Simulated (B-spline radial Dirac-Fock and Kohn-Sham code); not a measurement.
## Atomic roentgenium: differential elastic cross section for electrons at 1 keV

Level of theory: relativistic (Dirac) partial waves in the static field of the Dirac-Fock atom with Furness-McCarthy exchange, without polarisation or absorption potentials; a radial finite-basis atomic code.

| θ (°) | dσ/dΩ (a₀²/sr) | Sherman function |
| --- | --- | --- |
| 0 | 127 | 0.000 |
| 1 | 124 | 0.000 |
| 2 | 116 | 0.000 |
| 3 | 103 | 0.000 |
| 5 | 72.7 | 0.000 |
| 7 | 45.7 | 0.001 |
| 10 | 20.4 | 0.003 |
| 15 | 6.02 | 0.016 |
| 20 | 2.93 | 0.025 |
| 25 | 1.78 | 0.007 |
| 30 | 1.03 | -0.042 |
| 40 | 0.334 | -0.156 |
| 50 | 0.407 | 0.107 |
| 60 | 0.381 | 0.246 |
| 70 | 0.0865 | 0.469 |
| 80 | 0.0550 | -0.632 |
| 90 | 0.317 | -0.153 |
| 100 | 0.344 | -0.046 |
| 110 | 0.0872 | -0.007 |
| 120 | 0.0427 | -0.484 |
| 130 | 0.269 | -0.147 |
| 140 | 0.275 | -0.109 |
| 150 | 0.0294 | -0.202 |
| 160 | 0.155 | 0.050 |
| 170 | 0.806 | 0.008 |
| 180 | 1.21 | 0.000 |

The total elastic cross section is 10.8 a₀², the first transport cross section 2.83 a₀² and the second, weighted with (3/2) sin²θ, 3.20 a₀². The mean deflection is ⟨1 − cos θ⟩ = 0.263, and 13 % of the collisions scatter beyond 90°.

On this grid of angles the cross section has minima near 40°, 80°, 120°, 150°, from interference among the few low partial waves with large phase shifts.

Values without a named source are computed, but for edge energies of neutral atoms, which are taken from tables.
